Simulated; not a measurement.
# 29-atom H-ended SiGe nanodots: computed trends

6 gas-phase species were relaxed and their properties computed with PBE0-D3(BJ)/def2-SVP // PBE-D3(BJ)/def2-SVP. The level after // gave the geometry.

Orbital energies are measured against the vacuum level. The sites of the replaced atoms aren't shown; other arrangements give other values.

A: Si29H36 nanodot (65 atoms, charge 0, multiplicity 1)
B: Si28Ge1H36 nanodot, Ge core (65 atoms, charge 0, multiplicity 1)
C: Si24Ge5H36 nanodot, Ge core (65 atoms, charge 0, multiplicity 1)
D: Si25Ge4H36 nanodot, form with Ge on sites drawn at random (65 atoms, charge 0, multiplicity 1)
E: Si21Ge8H36 nanodot, form with Ge on sites drawn at random (65 atoms, charge 0, multiplicity 1)
F: Si10Ge19H36 nanodot, form with Ge on sites drawn at random (65 atoms, charge 0, multiplicity 1)

```
species  HOMO (eV)  LUMO (eV)  HOMO–LUMO gap (eV)  dipole moment (D)
-------  ---------  ---------  ------------------  -----------------
A            -7.17      -1.82                5.35               0.00
B            -7.12      -1.88                5.24               0.00
C            -6.98      -1.88                5.11               0.00
D            -7.09      -1.81                5.28               0.16
E            -7.08      -1.68                5.40               0.19
F            -6.92      -1.54                5.38               0.13
```

The HOMO runs from -7.17 eV (A) to -6.92 eV (F), a spread of 0.25 eV. The LUMO runs from -1.88 eV (B) to -1.54 eV (F), a spread of 0.34 eV. The HOMO–LUMO gap runs from 5.11 eV (C) to 5.40 eV (E), a spread of 0.29 eV. The dipole moment runs from 0.00 D (A) to 0.19 D (E), a spread of 0.19 D.

PBE-D3(BJ)/def2-SVP minus the first level at the same geometries, species by species (eV):

| species | HOMO–LUMO gap |
|---|---|
| A | -1.57 |
| B | -1.56 |
| C | -1.54 |
| D | -1.56 |
| E | -1.56 |
| F | -1.55 |

The mean shift of the HOMO–LUMO gap is -1.56 eV.

Limits: lone species in the gas phase, one start for each with no search for lower structures at the DFT level, no frequency check at the DFT level, no zero-point, thermal or spin–orbit terms unless named. Members left out of the table because their bonds changed, their electronic state was unstable or doubtful, or their runs didn't finish: 8.

Codes: unnamed code.
